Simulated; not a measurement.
# Nudged elastic band run: ClH5O2Si

Input:

```yaml
crystal:
  periodic: [false, false, false]
  atoms:
    - { symbol: Si, position_ang: [-0.158741, 0.179341, 0.065537] }
    - { symbol: Cl, position_ang: [-0.149661, 0.589289, 2.095394] }
    - { symbol: H, position_ang: [1.206837, 0.269367, -0.469931] }
    - { symbol: H, position_ang: [-1.068662, 1.200084, -0.518406] }
    - { symbol: O, position_ang: [-0.797872, -1.324528, -0.241148] }
    - { symbol: H, position_ang: [-1.760055, -1.350629, -0.310126] }
    - { symbol: O, position_ang: [1.555093, -2.163718, 0.971801] }
    - { symbol: H, position_ang: [0.715215, -2.459841, 0.589919] }
    - { symbol: H, position_ang: [1.355643, -2.057866, 1.911157] }
basis:
  gaussian: { orbitals: "6-31G*" }
hamiltonian:
  xc: pbe0
neb:
  order_check: false
  images: 5
  f_tol: 0.05
  max_iterations: 55
  final_atoms:
    - { symbol: Si, position_ang: [0.25695148, -0.36714586, -0.45741644] }
    - { symbol: Cl, position_ang: [-0.64918895, -1.07618317, 3.09563953] }
    - { symbol: H, position_ang: [0.83100085, -0.60159668, -1.80217306] }
    - { symbol: H, position_ang: [0.1924864, 1.06349344, -0.07961891] }
    - { symbol: O, position_ang: [-1.2142121, -1.10771194, -0.4775152] }
    - { symbol: H, position_ang: [-1.73697715, -1.0370443, 0.33326032] }
    - { symbol: O, position_ang: [1.27447937, -1.01732846, 0.71720685] }
    - { symbol: H, position_ang: [1.59934241, -1.90865028, 0.53138821] }
    - { symbol: H, position_ang: [0.34391469, -1.06633375, 2.23342569] }
  initial_path:
    images:
      - { positions_ang: [[-0.158741, 0.179341, 0.065537], [-0.149661, 0.589289, 2.095394], [1.206837, 0.269367, -0.469931], [-1.068662, 1.200084, -0.518406], [-0.797872, -1.324528, -0.241148], [-1.760055, -1.350629, -0.310126], [1.555093, -2.163718, 0.971801], [0.715215, -2.459841, 0.589919], [1.355643, -2.057866, 1.911157]] }
      - { positions_ang: [[-0.10915573, 0.1214579, 0.04782454], [-0.08413169, 0.38434511, 2.22744592], [1.25632283, 0.18340047, -0.48169935], [-0.94844676, 1.2011541, -0.49322215], [-0.80346683, -1.33563676, -0.34273164], [-1.59059193, -1.51142909, -0.1298469], [1.38226844, -1.96634785, 0.84553912], [0.63283627, -2.44067208, 0.56363661], [1.16216239, -1.75477281, 1.85725084]] }
      - { positions_ang: [[-0.05957046, 0.0635748, 0.03011209], [-0.01860238, 0.17940123, 2.35949785], [1.30580867, 0.09743394, -0.4934677], [-0.82823152, 1.20222421, -0.4680383], [-0.80906166, -1.34674553, -0.44431528], [-1.42112885, -1.67222917, 0.0504322], [1.20944388, -1.76897769, 0.71927725], [0.55045754, -2.42150317, 0.53735421], [0.96868178, -1.45167962, 1.80334469]] }
      - { positions_ang: [[-0.00998519, 0.0056917, 0.01239963], [0.04692693, -0.02554266, 2.49154977], [1.3552945, 0.0114674, -0.50523604], [-0.70801628, 1.20329431, -0.44285445], [-0.81465648, -1.35785429, -0.54589892], [-1.25166578, -1.83302926, 0.2307113], [1.03661933, -1.57160754, 0.59301537], [0.46807881, -2.40233425, 0.51107182], [0.77520117, -1.14858642, 1.74943853]] }
      - { positions_ang: [[0.0789937, -0.11858748, -0.14420573], [-0.1851117, -0.37575616, 2.69291303], [1.18052995, -0.19288729, -0.93754838], [-0.40784872, 1.15669402, -0.32177594], [-0.94784169, -1.27447351, -0.52310435], [-1.41343624, -1.56770094, 0.2648943], [1.11590601, -1.38684784, 0.63441253], [0.84516668, -2.23777293, 0.51784395], [0.63143901, -1.12116886, 1.91076759]] }
      - { positions_ang: [[0.16797259, -0.24286667, -0.30081108], [-0.41715033, -0.72596967, 2.89427628], [1.0057654, -0.39724198, -1.36986072], [-0.10768116, 1.11009373, -0.20069742], [-1.08102689, -1.19109273, -0.50030977], [-1.57520669, -1.30237262, 0.29907731], [1.19519269, -1.20208815, 0.67580969], [1.22225454, -2.0732116, 0.52461608], [0.48767685, -1.0937513, 2.07209664]] }
      - { positions_ang: [[0.25695148, -0.36714586, -0.45741644], [-0.64918895, -1.07618317, 3.09563953], [0.83100085, -0.60159668, -1.80217306], [0.1924864, 1.06349344, -0.07961891], [-1.2142121, -1.10771194, -0.4775152], [-1.73697715, -1.0370443, 0.33326032], [1.27447937, -1.01732846, 0.71720685], [1.59934241, -1.90865028, 0.53138821], [0.34391469, -1.06633375, 2.23342569]] }
```

Command:

```bash
$ dft run input.yaml --threads 1 --pin off --max-ram 2048MiB --backend cpu --events-out ev --progress --plain --runs-dir out
```

Output, in part (warnings, iteration lines, the closing report on the highest movable image, with atoms numbered from 0):

```
NEB end point (image 0): max|allowed force component| = 2.470e-2 eV/Å (the criterion of neb.relax_end_points is 1.000e-2)
NEB end point (image 6): max|allowed force component| = 1.452e-2 eV/Å (the criterion of neb.relax_end_points is 1.000e-2)
NEB iter   1: max|band force component| = 1.002e1 eV/Å  barrier→ = 3.3719 eV  barrier← = 3.4402 eV  Δτ_max = 0.2000 Å  (178 SCF iters)
NEB iter   2: max|band force component| = 2.634e0 eV/Å  barrier→ = 1.8979 eV  barrier← = 1.9662 eV  Δτ_max = 0.1943 Å  (144 SCF iters)
NEB iter   3: max|band force component| = 1.721e0 eV/Å  barrier→ = 1.5182 eV  barrier← = 1.5865 eV  Δτ_max = 0.2000 Å  (138 SCF iters)
NEB iter   4: max|band force component| = 1.068e0 eV/Å  barrier→ = 1.3084 eV  barrier← = 1.3767 eV  Δτ_max = 0.1966 Å  (137 SCF iters)
NEB iter   5: max|band force component| = 1.397e0 eV/Å  barrier→ = 1.0853 eV  barrier← = 1.1535 eV  Δτ_max = 0.1004 Å  (138 SCF iters)
NEB iter   6: max|band force component| = 5.885e-1 eV/Å  barrier→ = 0.9862 eV  barrier← = 1.0545 eV  Δτ_max = 0.2000 Å  (139 SCF iters)
NEB iter   7: max|band force component| = 9.754e-1 eV/Å  barrier→ = 0.9466 eV  barrier← = 1.0149 eV  Δτ_max = 0.1011 Å  (139 SCF iters)
NEB iter   8: max|band force component| = 1.432e0 eV/Å  barrier→ = 0.9105 eV  barrier← = 0.9788 eV  Δτ_max = 0.0502 Å  (140 SCF iters)
NEB iter   9: max|band force component| = 4.140e-1 eV/Å  barrier→ = 0.8316 eV  barrier← = 0.8999 eV  CI = image 3  Δτ_max = 0.1002 Å  (140 SCF iters)
NEB iter  10: max|band force component| = 2.984e-1 eV/Å  barrier→ = 0.7998 eV  barrier← = 0.8681 eV  CI = image 3  Δτ_max = 0.1011 Å  (139 SCF iters)
NEB iter  11: max|band force component| = 2.664e-1 eV/Å  barrier→ = 0.7441 eV  barrier← = 0.8124 eV  CI = image 3  Δτ_max = 0.1004 Å  (139 SCF iters)
NEB iter  12: max|band force component| = 3.101e-1 eV/Å  barrier→ = 0.6965 eV  barrier← = 0.7647 eV  CI = image 3  Δτ_max = 0.0504 Å  (140 SCF iters)
NEB iter  13: max|band force component| = 2.627e-1 eV/Å  barrier→ = 0.6807 eV  barrier← = 0.7490 eV  CI = image 3  Δτ_max = 0.0501 Å  (141 SCF iters)
NEB iter  14: max|band force component| = 3.605e-1 eV/Å  barrier→ = 0.6712 eV  barrier← = 0.7395 eV  CI = image 3  Δτ_max = 0.0251 Å  (143 SCF iters)
NEB iter  15: max|band force component| = 2.436e-1 eV/Å  barrier→ = 0.6676 eV  barrier← = 0.7359 eV  CI = image 3  Δτ_max = 0.0251 Å  (140 SCF iters)
NEB iter  16: max|band force component| = 1.151e-1 eV/Å  barrier→ = 0.6698 eV  barrier← = 0.7381 eV  CI = image 3  Δτ_max = 0.0506 Å  (139 SCF iters)
NEB iter  17: max|band force component| = 1.095e-1 eV/Å  barrier→ = 0.6739 eV  barrier← = 0.7422 eV  CI = image 3  Δτ_max = 0.0504 Å  (142 SCF iters)
NEB iter  18: max|band force component| = 1.169e-1 eV/Å  barrier→ = 0.6757 eV  barrier← = 0.7440 eV  CI = image 3  Δτ_max = 0.0252 Å  (142 SCF iters)
NEB iter  19: max|band force component| = 7.303e-2 eV/Å  barrier→ = 0.6757 eV  barrier← = 0.7440 eV  CI = image 3  Δτ_max = 0.0251 Å  (138 SCF iters)
NEB iter  20: max|band force component| = 1.050e-1 eV/Å  barrier→ = 0.6751 eV  barrier← = 0.7434 eV  CI = image 3  Δτ_max = 0.0125 Å  (134 SCF iters)
NEB iter  21: max|band force component| = 7.560e-2 eV/Å  barrier→ = 0.6748 eV  barrier← = 0.7431 eV  CI = image 3  Δτ_max = 0.0125 Å  (135 SCF iters)
NEB iter  22: max|band force component| = 4.668e-2 eV/Å  barrier→ = 0.6746 eV  barrier← = 0.7429 eV  CI = image 3  Δτ_max = 0.0000 Å  (250 SCF iters)
Total energy: -24564.25016920 eV, -902.7195434712 hartree
Atom 0 at     0.045131    -0.331858    -0.091602 Å, force     0.000160    -0.004398     0.026949 eV/Å
Atom 1 at    -0.886051    -0.478099     2.263311 Å, force     0.000929     0.002139    -0.004042 eV/Å
Atom 2 at     0.903989    -0.602355    -1.281050 Å, force    -0.000069    -0.002164    -0.005331 eV/Å
Atom 3 at     0.080207     1.121971     0.147300 Å, force     0.005878     0.003805     0.003713 eV/Å
Atom 4 at    -1.285549    -1.185112    -0.544964 Å, force    -0.008532    -0.021990    -0.032806 eV/Å
Atom 5 at    -1.960105    -1.208617     0.151626 Å, force     0.012985     0.012693     0.014747 eV/Å
Atom 6 at     1.374661    -1.159599     0.974416 Å, force    -0.016510     0.021485    -0.002955 eV/Å
Atom 7 at     1.727610    -1.993837     0.621150 Å, force    -0.004520    -0.002981    -0.000631 eV/Å
Atom 8 at     0.897903    -1.280994     1.854009 Å, force     0.009679    -0.008588     0.000356 eV/Å
Dipole moment:     0.700268    -0.468823    -0.266121 e Å
```

The run converged. A vibrational analysis at the climbing image gives one clearly imaginary mode, 161i cm⁻¹: a first-order saddle point. The orbitals stay closed-shell, which can raise the energy where a bond breaks towards radicals; this wasn't checked here.

Final band (atoms are numbered from 1 in the order of the input):

| image | path coordinate (Å) | energy (kcal/mol) | Si1–Cl2 (Å) | O7–H9 (Å) | Si1–O7 (Å) |
| --- | --- | --- | --- | --- | --- |
| 0 | 0.00 | 0.0 | 2.07 | 0.97 | 3.04 |
| 1 | 1.32 | 2.5 | 2.08 | 0.97 | 3.26 |
| 2 | 2.64 | 11.7 | 2.13 | 0.97 | 2.71 |
| 3 | 3.95 | 15.6 | 2.54 | 1.01 | 1.89 |
| 4 | 4.51 | 11.7 | 2.92 | 1.19 | 1.78 |
| 5 | 5.07 | 0.3 | 3.32 | 1.62 | 1.70 |
| 6 | 5.64 | -1.6 | 3.73 | 1.78 | 1.68 |

Time of the run: 11 min on 1 thread of Arm Neoverse N1, with other jobs on the host, peak memory 0.15 GiB.
